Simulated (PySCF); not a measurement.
The multiplicity was assumed; other spin states weren't computed. The geometry has D3d symmetry (within 0.05 Å) and had no frequency check at the DFT level, so a distortion to lower symmetry isn't ruled out.

```xyz
12

Ga     1.7524    -0.0025     0.9684
N      1.0095     1.7429     1.0343
Ga    -0.8740     1.5167     0.9718
N     -2.0142     0.0005     1.0343
Ga    -0.8765    -1.5174     0.9684
N      1.0066    -1.7469     1.0304
N      2.0142    -0.0005    -1.0343
Ga     0.8765     1.5174    -0.9684
N     -1.0067     1.7469    -1.0304
Ga    -1.7524     0.0025    -0.9684
N     -1.0095    -1.7429    -1.0343
Ga     0.8740    -1.5167    -0.9718
```

Charge 0, multiplicity 1.

**Question.** Give the Mulliken and meta-Löwdin atomic charges from PySCF with PBE-D3(BJ)/def2-SVP // B3LYP-D3(BJ)/def2-SVP.

**Answer.** 
```
atom  Mulliken (e)  meta-Löwdin (e)
----  ------------  ---------------
Ga1           0.50             0.59
N2           -0.50            -0.59
Ga3           0.50             0.59
N4           -0.50            -0.59
Ga5           0.50             0.59
N6           -0.50            -0.59
N7           -0.50            -0.59
Ga8           0.50             0.59
N9           -0.50            -0.59
Ga10          0.50             0.59
N11          -0.50            -0.59
Ga12          0.50             0.59
```
